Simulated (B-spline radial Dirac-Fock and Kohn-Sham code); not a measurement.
Level of theory: multi-electron Dirac-Fock with separately optimised hole states, Breit and Lamb-shift corrections added in first order; a B-spline atomic structure program. Free atoms and ions in their tabulated ground configurations, energies from the vacuum level.

Question: Order these levels by binding energy, lowest first.
A. In⁺ 3p1/2
B. Os⁵⁺ 4s
C. Th 5s
D. Gd⁵⁺ 4s
E. U³⁺ 4f7/2
F. I⁵⁺ 3d3/2

Answer: C (307.0 eV), E (410.6 eV), D (468.0 eV), F (702.4 eV), A (722.2 eV), B (740.6 eV).

Values without a named source are computed, but for edge energies of neutral atoms, which are taken from tables.
